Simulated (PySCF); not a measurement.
Substituent chemical shifts

Parent skeleton `[CH3:1][O:2][CH:3]([CH3:4])[SiH2:5][Cl:6]`; one hydrogen on atom 5 is replaced by X. Hydrogens on one atom are averaged.

How the numbers were obtained: GFN2-xTB structure, σ from GIAO-PBE0/pcSseg-1, in PySCF 2.14.0 with density-fitted response routines (non-relativistic Hamiltonian, a single conformation, in vacuum, rapidly exchanging positions averaged).

Referencing at the same level of theory: 13C (σ = 186.93 ppm) and 29Si (σ = 349.16 ppm) and 1H (σ = 31.72 ppm) against TMS; H2O for 17O (σ = 336.08 ppm); HCl for 35Cl (σ = 949.78 ppm).

Known members:
| X | C1 | O2 | C3 | C4 | Si5 | Cl6 | H(C1) | H(C3) | H(C4) |
| --- | --- | --- | --- | --- | --- | --- | --- | --- | --- |
| isopropenyl | 59.8 | 23.4 | 77.5 | 14.0 | -9.3 | -32.5 | 3.57 | 3.27 | 1.31 |
| Cl | 60.1 | 24.2 | 79.5 | 14.3 | 8.5 | 34.3 | 3.55 | 3.18 | 1.33 |
| cPr | 59.9 | 22.7 | 75.3 | 13.6 | 1.9 | -64.3 | 3.56 | 3.21 | 1.39 |
| CCl3 | 59.8 | 21.0 | 77.2 | 16.1 | -2.8 | -23.4 | 3.58 | 3.34 | 1.45 |
| nPr | 60.1 | 23.1 | 73.9 | 13.6 | -1.8 | -49.1 | 3.53 | 3.24 | 1.31 |

Four more derivatives gave (δ, ppm):
```json
{"compound": "1", "C1": "59.8", "O2": "21.6", "C3": "77.4", "C4": "14.7", "Si5": "-3.9", "Cl6": "4.1", "H(C1)": "3.54", "H(C3)": "3.10", "H(C4)": "1.51"}
{"compound": "2", "C1": "59.8", "O2": "26.3", "C3": "76.3", "C4": "13.3", "Si5": "1.5", "Cl6": "-30.2", "H(C1)": "3.52", "H(C3)": "3.28", "H(C4)": "1.38"}
{"compound": "3", "C1": "59.1", "O2": "23.6", "C3": "75.2", "C4": "14.9", "Si5": "7.9", "Cl6": "-41.2", "H(C1)": "3.52", "H(C3)": "3.31", "H(C4)": "1.40"}
{"compound": "4", "C1": "59.9", "O2": "26.8", "C3": "77.1", "C4": "13.6", "Si5": "-26.3", "Cl6": "-33.4", "H(C1)": "3.59", "H(C3)": "3.27", "H(C4)": "1.18"}
```

**Question.** Their substituents are C2H5, COCH3, OCOCH3, iPr. Which is which?

**Answer.** 1: X = OCOCH3 (CO[C@@H](C)[Si@H](Cl)OC(C)=O); 2: X = C2H5 (CC[Si@@H](Cl)[C@@H](C)OC); 3: X = iPr (CO[C@@H](C)[Si@H](Cl)C(C)C); 4: X = COCH3 (CO[C@@H](C)[Si@H](Cl)C(C)=O).

Experimental scales use liquid or dissolved standards, which lie at an offset from isolated H2O (liquid H2O: subtract about 36 ppm).

Run times: 9 timed runs behind this (PBE0/pcSseg-1 NMR shielding; inputs of 15 to 24 atoms) took 42 to 94 s of wall time each (median 60 s), on one thread of Arm Neoverse V1 or Arm Neoverse V2. The hosts were shared, so the times are rough.
